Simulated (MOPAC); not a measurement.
MOPAC input (AM1):

```
AM1 FORCE THERMO(298,298) PRECISE LET CHARGE=-1 GEO-OK AUX(PRECISION=9) THREADS=1
CH2NO

N     0.90558586 1   -0.77366788 1   -0.08570311 1
C    -0.28931862 1   -0.23450212 1    0.05269313 1
O    -0.64471037 1    0.99912543 1    0.03745406 1
H     1.62174977 1   -0.09158948 1   -0.22147628 1
H    -1.10348440 1   -0.99650617 1    0.20634108 1
```

Output:

```
 *******************************************************************************
 **                                                                           **
 **                              MOPAC v23.2.5                                **
 **                                                                           **
 *******************************************************************************
 ** MOPAC's Digital Object Identifier: https://doi.org/10.5281/zenodo.6511958 **
 **                                                                           **
 ** Please cite the open-source release paper for use of this MOPAC version:  **
 ** J. E. Moussa and J. J. P. Stewart (2026)                                  **
 ** MOPAC: An open-source semiempirical molecular orbital program             **
 ** J. Open Source Softw., 11(119), 8025, https://doi.org/10.21105/joss.08025 **
 *******************************************************************************

                              AM1 CALCULATION RESULTS

 *******************************************************************************
 *  AM1        - The AM1 Hamiltonian to be used
 *  GEO-OK     - OVERRIDE INTERATOMIC DISTANCE AND OTHER SAFETY CHECKS
 *
 *
 *
 *                 CHARGE ON SYSTEM = -1
 *
 *
 *
 *  LET        - OVERRIDE SOME SAFETY CHECKS
 *  PRECISE    - TIGHTER CRITERIA TO BE USED
 *  FORCE      - FORCE CALCULATION SPECIFIED
 *  AUX        - OUTPUT AUXILIARY INFORMATION
 *  THERMO     - THERMODYNAMIC QUANTITIES TO BE CALCULATED
 *******************************************************************************
AM1 FORCE THERMO(298,298) PRECISE LET CHARGE=-1 GEO-OK AUX(PRECISION=9) THREADS=1
 CH2NO

   ATOM   CHEMICAL          X               Y               Z
  NUMBER   SYMBOL      (ANGSTROMS)     (ANGSTROMS)     (ANGSTROMS)

     1       N          0.90558586  *  -0.77366788  *  -0.08570311  *
     2       C         -0.28931862  *  -0.23450212  *   0.05269313  *
     3       O         -0.64471037  *   0.99912543  *   0.03745406  *
     4       H          1.62174977  *  -0.09158948  *  -0.22147628  *
     5       H         -1.10348440  *  -0.99650617  *   0.20634108  *

          CARTESIAN COORDINATES

    NO.       ATOM           X           Y           Z

     1         N          0.9056     -0.7737     -0.0857
     2         C         -0.2893     -0.2345      0.0527
     3         O         -0.6447      0.9991      0.0375
     4         H          1.6217     -0.0916     -0.2215
     5         H         -1.1035     -0.9965      0.2063

  H: (AM1): M.J.S. DEWAR ET AL, J. AM. CHEM. SOC. 107 3902-3909 (1985)
  C: (AM1): M.J.S. DEWAR ET AL, J. AM. CHEM. SOC. 107 3902-3909 (1985)
  N: (AM1): M.J.S. DEWAR ET AL, J. AM. CHEM. SOC. 107 3902-3909 (1985)
  O: (AM1): M.J.S. DEWAR ET AL, J. AM. CHEM. SOC. 107 3902-3909 (1985)

           Empirical Formula: C H2 N O  =     5 atoms

[...]
 TRANSITION DIPOLE   0.2439         C 2 -- H 5         +31.1% ( 61.8%)      0.1%
 TRAVEL (Ang.)       0.2252         N 1 -- C 2         +12.2% ( 38.7%)     82.6%
 REDUCED MASS        1.0347         C 2 -- O 3          +3.4% ( 20.5%)     65.4%
 EFFECTIVE MASS      4.1768
 FORCE CONSTANT      1.0061

 VIBRATION          5    3A'         ATOM PAIR     ENERGY CONTRIBUTION    RADIAL
 FREQUENCY          1430.16         C 2 -- H 5         +58.2% ( 71.2%)      0.0%
 TRANSITION DIPOLE   0.1944         N 1 -- H 4         +34.1% ( 54.5%)      6.9%
 TRAVEL (Ang.)       0.2895         C 2 -- O 3          +4.1% ( 18.9%)     95.8%
 REDUCED MASS        0.5624         N 1 -- C 2          +3.6% ( 17.7%)      5.1%
 EFFECTIVE MASS      2.4235
 FORCE CONSTANT      0.6777

 VIBRATION          6    4A'         ATOM PAIR     ENERGY CONTRIBUTION    RADIAL
 FREQUENCY          1549.34         N 1 -- C 2         +37.9% ( 74.3%)     59.2%
 TRANSITION DIPOLE   1.4589         C 2 -- O 3         +35.6% ( 71.9%)     59.3%
 TRAVEL (Ang.)       0.1121         N 1 -- H 4         +14.7% ( 46.3%)     92.1%
 REDUCED MASS        3.4629         C 2 -- H 5         +11.8% ( 41.5%)     91.4%
 EFFECTIVE MASS     12.0749
 FORCE CONSTANT      4.8977

 VIBRATION          7    5A'         ATOM PAIR     ENERGY CONTRIBUTION    RADIAL
 FREQUENCY          1944.22         C 2 -- O 3         +37.8% ( 87.4%)     92.2%
 TRANSITION DIPOLE   7.2624         N 1 -- C 2         +35.4% ( 84.6%)     89.1%
 TRAVEL (Ang.)       0.0738         C 2 -- H 5         +24.2% ( 70.0%)      0.4%
 REDUCED MASS        6.3744         N 1 -- H 4          +2.6% ( 23.0%)      5.4%
 EFFECTIVE MASS     12.8260
 FORCE CONSTANT     14.1965

 VIBRATION          8    6A'         ATOM PAIR     ENERGY CONTRIBUTION    RADIAL
 FREQUENCY          2984.82         C 2 -- H 5         +98.2% ( 99.9%)    100.0%
 TRANSITION DIPOLE   0.8237         N 1 -- C 2          +0.9% (  9.5%)     19.3%
 TRAVEL (Ang.)       0.1557         C 2 -- O 3          +0.8% (  9.1%)     10.8%
 REDUCED MASS        0.9323         N 1 -- H 4          +0.1% (  3.6%)     99.7%
 EFFECTIVE MASS      1.3344
 FORCE CONSTANT      4.8938

 VIBRATION          9    7A'         ATOM PAIR     ENERGY CONTRIBUTION    RADIAL
 FREQUENCY          3419.56         N 1 -- H 4         +99.3% ( 99.9%)     99.7%
 TRANSITION DIPOLE   0.4437         N 1 -- C 2          +0.6% (  7.8%)     22.9%
 TRAVEL (Ang.)       0.1450
 REDUCED MASS        0.9383
 EFFECTIVE MASS      1.4029
 FORCE CONSTANT      6.4645

      SYMMETRY NUMBER FOR POINT-GROUP Cs  =  1

          SYSTEM IS A GROUND STATE

 CH2NO

          MOLECULE IS NOT LINEAR

          THERE ARE  9 GENUINE VIBRATIONS IN THIS SYSTEM
          THIS THERMODYNAMICS CALCULATION IS LIMITED TO
          MOLECULES WHICH HAVE NO INTERNAL ROTATIONS

                    CALCULATED THERMODYNAMIC PROPERTIES
                                          *
   TEMP. (K)   PARTITION FUNCTION   H.O.F.    ENTHALPY  HEAT CAPACITY ENTROPY
                                   KCAL/MOL   CAL/MOLE    CAL/K/MOL  CAL/K/MOL

 298.00  VIB.     0.1102D+01                   196.6014     2.4530     0.8526
         ROT.     0.8770D+04                   888.2803     2.9808    21.0227
         INT.     0.9663D+04                  1084.8817     5.4338    21.8753
         TRA.     0.2825D+27                  1480.4672     4.9680    37.2708
         TOT.                      -43.786    2565.3489    10.4018    59.1461

   *: NOTE: HEATS OF FORMATION ARE RELATIVE TO THE
            ELEMENTS IN THEIR STANDARD STATE AT 298K
              (=  Standard Enthalpy of Formation).

            Hvib:  Zero-point energy is not included.
                   frequencies of less than zero cm-1 are not included.
            Hrot = (3/2)RT
            Htra = (3/2)RT + pV = (5/2)RT

            Heat capacity is Cp, not Cv

          For more information, see: HTTP://OpenMOPAC.net/Manual/thermochemistry.html

           FORCE CONSTANT IN CARTESIAN COORDINATES (Millidynes/A)

    ATOM   CHEMICAL       X               Y               Z
   NUMBER   SYMBOL  FORCE CONSTANT  FORCE CONSTANT  FORCE CONSTANT

      1       N       12.989231        7.073300        0.814101
      2       C       16.917468       11.906624        2.507932
      3       O        6.322495        8.402150        0.337759
      4       H        2.000709        5.432735        0.308066
      5       H        1.618799        4.458291        0.362137

 **********************
 *                    *
 * JOB ENDED NORMALLY *
 *                    *
 **********************

 == MOPAC DONE ==
```

The dipole moment of an ion depends on the origin.
